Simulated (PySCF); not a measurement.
**Radial density of U²⁺ (uranium, charge +2)**

CAM-B3LYP, [Rn] 5f3 7s1, 7s spin antiparallel (an excited configuration). All numbers are calculated (PySCF 2.14, scalar relativity by spin-free X2C-1e, in cc-pVDZ-X2C (9s8p6d4f1g, 100 functions)).

| r (bohr) | 4πr²ρ (e/bohr) | 4πr²(ρα − ρβ) |
| --- | --- | --- |
| 0.0110 | 131.1 | -0.0004 |
| 0.0185 | 116.7 | 0.0013 |
| 0.0311 | 162.0 | -0.0033 |
| 0.0523 | 168.5 | -0.0017 |
| 0.0879 | 150.0 | 0.0300 |
| 0.148 | 151.2 | 0.2733 |
| 0.249 | 115.7 | 0.5230 |
| 0.418 | 75.86 | 0.0007 |
| 0.704 | 37.57 | 1.2620 |
| 1.18 | 15.08 | 2.3018 |
| 1.99 | 5.427 | 0.7888 |
| 3.35 | 0.6900 | -0.2954 |
| 5.63 | 0.09168 | -0.0880 |
| 9.48 | 0.0003503 | -0.0003 |

Densities and radii are taken from the X2C orbitals without a picture-change correction, which distorts them close to the nucleus.

⟨L²⟩ = 34.02 against 42 for a pure I term, so this real determinant mixes terms. Spin-orbit coupling, absent here, splits the open shell strongly. With the s spin flipped the determinant is a mixture of two multiplicities, not a spectroscopic state.
